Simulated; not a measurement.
Neutral seaborgium, 106 electrons, occupied as [Rn] 5f14 6d4 7s2.

Method: scalar-relativistic Kohn-Sham, BLYP, spin-polarised, spherical densities, finite nucleus; open shells are filled with parallel spins first (spin-orbit coupling, left out, can overturn this in heavy ions); Fermi nuclear charge, rms radius 5.97 fm (estimated from 0.836 A^(1/3) + 0.57 fm); computed with a radial shooting solver on a logarithmic mesh with Libxc functionals.

Energy parts (eV):
part                       energy
total                 -1100862.97
kinetic                1394659.69
electron-nucleus      -2878103.57
Hartree                 399334.72
exchange-correlation    -16753.81

Orbitals (lengths in bohr, moments of r in powers of bohr; r(90%) holds 90 % of the orbital's charge):
1s up: occ. 1; eigenvalue (eV) -165712.2; r(90%) 0.0205
1s down: occ. 1; eigenvalue (eV) -165712.2; r(90%) 0.0205
2s up: occ. 1; eigenvalue (eV) -32846.95; r(90%) 0.0718
2s down: occ. 1; eigenvalue (eV) -32846.88; r(90%) 0.0718
2p up: occ. 3; eigenvalue (eV) -25604.65; r(90%) 0.0734
2p down: occ. 3; eigenvalue (eV) -25604.58; r(90%) 0.0734
3s up: occ. 1; eigenvalue (eV) -8658.185; r(90%) 0.174
3s down: occ. 1; eigenvalue (eV) -8658.164; r(90%) 0.174
3p up: occ. 3; eigenvalue (eV) -6708.019; r(90%) 0.189
3p down: occ. 3; eigenvalue (eV) -6707.997; r(90%) 0.189
3d up: occ. 5; eigenvalue (eV) -5379.771; r(90%) 0.179
3d down: occ. 5; eigenvalue (eV) -5379.724; r(90%) 0.179
4s up: occ. 1; eigenvalue (eV) -2387.597; r(90%) 0.362
4s down: occ. 1; eigenvalue (eV) -2387.539; r(90%) 0.362
4p up: occ. 3; eigenvalue (eV) -1754.829; r(90%) 0.403
4p down: occ. 3; eigenvalue (eV) -1754.776; r(90%) 0.403
4d up: occ. 5; eigenvalue (eV) -1248.718; r(90%) 0.425
4d down: occ. 5; eigenvalue (eV) -1248.655; r(90%) 0.425
4f up: occ. 7; eigenvalue (eV) -757.2637; r(90%) 0.421
4f down: occ. 7; eigenvalue (eV) -757.2045; r(90%) 0.421
5s up: occ. 1; eigenvalue (eV) -578.3683; r(90%) 0.712
5s down: occ. 1; eigenvalue (eV) -578.2233; r(90%) 0.712
5p up: occ. 3; eigenvalue (eV) -371.4567; r(90%) 0.821
5p down: occ. 3; eigenvalue (eV) -371.3324; r(90%) 0.821
5d up: occ. 5; eigenvalue (eV) -192.6558; r(90%) 0.957
5d down: occ. 5; eigenvalue (eV) -192.5346; r(90%) 0.957
5f up: occ. 7; eigenvalue (eV) -29.2549; r(90%) 1.34
5f down: occ. 7; eigenvalue (eV) -28.8953; r(90%) 1.33
6s up: occ. 1; eigenvalue (eV) -90.3363; r(90%) 1.53
6s down: occ. 1; eigenvalue (eV) -89.6372; r(90%) 1.53
6p up: occ. 3; eigenvalue (eV) -40.4604; r(90%) 1.99
6p down: occ. 3; eigenvalue (eV) -39.1059; r(90%) 1.97
6d up: occ. 4; eigenvalue (eV) -4.0968; r(90%) 3.68
6d down: occ. 0; eigenvalue (eV) -2.4445; r(90%) 4.07
7s up: occ. 1; eigenvalue (eV) -7.1735; r(90%) 4.35
7s down: occ. 1; eigenvalue (eV) -5.8314; r(90%) 4.62

The highest occupied level is 6d up at -4.097 eV. The spin density at the nucleus is 7.03 e/bohr^3 (1s -0.09, 2s -4.46, 3s 1.72, 4s 2.70, 5s 0.66, 6s -82.85, 7s 89.35). Spin moment in Bohr magnetons: 4. For comparison, the ionisation energy in NIST's Atomic Spectra Database is 7.8 eV (semi-empirical). In exact Kohn-Sham theory the highest level is minus the ionisation energy, but local and semilocal functionals leave it too shallow, through self-interaction and a potential that decays too fast; potentials with the right tail come closer.

Time and hardware: the run behind this took 5.1 s (wall time) on one thread (processor not recorded).
